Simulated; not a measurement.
Two isomers of CH8AlNSi: A = `N[CH]([AlH2])[SiH3]`, B = `CN[SiH2][AlH2]`.

Isolated molecules relaxed with PBE0-D4/def2-TZVP; ΔE leaves out vibrations. CCSD(T)/CBS adds triple-zeta CCSD(T) − MP2 to the extrapolated MP2 energy (def2 sets, frozen cores). Functionals use def2-TZVPP. B3LYP here is the variant with VWN-RPA as its local correlation; programs differ in this. Each species was taken in one conformer, which may not be the lowest.

A:

```xyz
12

N     1.273   -0.156    1.001
C     0.403    0.346   -0.064
Al    0.311   -0.891   -1.586
Si   -1.339    0.479    0.625
H     1.397    0.519    1.746
H     2.189   -0.428    0.670
H     0.668    1.343   -0.464
H    -0.742   -0.625   -2.743
H     1.317   -2.118   -1.645
H    -1.944   -0.875    0.794
H    -1.326    1.140    1.961
H    -2.207    1.266   -0.295
```

B:

Z-matrix (Å, degrees):
```
C
N 1 1.447
H 1 1.093 2 110.7
H 1 1.094 2 109.5 3 -117.5
H 1 1.100 2 114.1 3 122.0
Si 2 1.733 1 120.9 3 164.0
H 2 1.008 1 113.1 3 -51.1
Al 6 2.477 2 116.8 1 56.8
H 6 1.494 2 106.2 1 178.9
H 6 1.496 2 107.9 1 -66.2
H 8 1.595 6 121.5 2 6.4
H 8 1.594 6 121.2 2 -174.6
```

(1) Which isomer does CCSD(T)/CBS put lower? Give the gap. (Best estimate.)

(2) Give E(B) − E(A) in kJ/mol with HF/def2-TZVPP, PBE0-D4, CCSD/def2-TZVPP, MP2/def2-TZVPP, PBE-D4, B3LYP-D4, r2SCAN-D4. (An estimate is asked.)

Largest T1 diagnostic: 0.011.

Answers

(1) The program gave: B, by 49.2 kJ/mol.

(2) The calculation gave: HF/def2-TZVPP -63.1, PBE0-D4 -53.8, CCSD/def2-TZVPP -52.3, MP2/def2-TZVPP -43.4, PBE-D4 -52.6, B3LYP-D4 -52.0, r2SCAN-D4 -50.5. None reverses the order clearly.

In def2-TZVPP, CCSD(T) changes the Hartree–Fock value by +13.2 kJ/mol (the triples alone add +2.3 kJ/mol) and MP2 changes it by +19.7 kJ/mol. The D4 term adds +3.7 kJ/mol with B3LYP and +1.7 kJ/mol with PBE0; it sums over pairs of atoms, weighted by their polarisabilities, and B3LYP, whose exchange is more repulsive, gets the larger term.

Wall times of runs on species here (12 atoms): PBE-D4/def2-TZVPP single point (2 runs), 2.7 to 3 s each; PBE0-D4/def2-TZVPP single point (2 runs), 2.8 to 3.2 s each; B3LYP-D4/def2-TZVPP single point (2 runs), 4.6 to 5.5 s each; r2SCAN-D4/def2-TZVPP single point (2 runs), 4.8 to 6 s each; PBE0-D4/def2-TZVP relaxation (2 runs), 45 s each; CCSD(T)/def2-TZVPP single point (2 runs), 1.7 to 1.8 min each. They ran on 4 threads of Arm Neoverse V1. The hosts were shared, and the program was a development build.
